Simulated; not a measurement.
The gradient vanishes at this geometry of AlGaH4.

```xyz
6

Al    -0.2465     0.2613    -0.9703
Ga    -0.0567    -0.6660     1.3019
H      0.4511    -0.6385    -2.0827
H      0.7622    -0.5164     2.6784
H      0.8668     0.8000     0.2161
H     -1.4696     1.2654    -1.1437
```
Charge 0, spin multiplicity 1.

Q: A frequency calculation with PBE-D3(BJ)/def2-TZVP, restricted follows. What does it show?

A: Minimum. Harmonic wavenumbers (cm⁻¹): 200, 249, 403, 425, 443, 667 (the lowest ones). The finite-difference Hessian keeps the D3 coordination weights fixed.
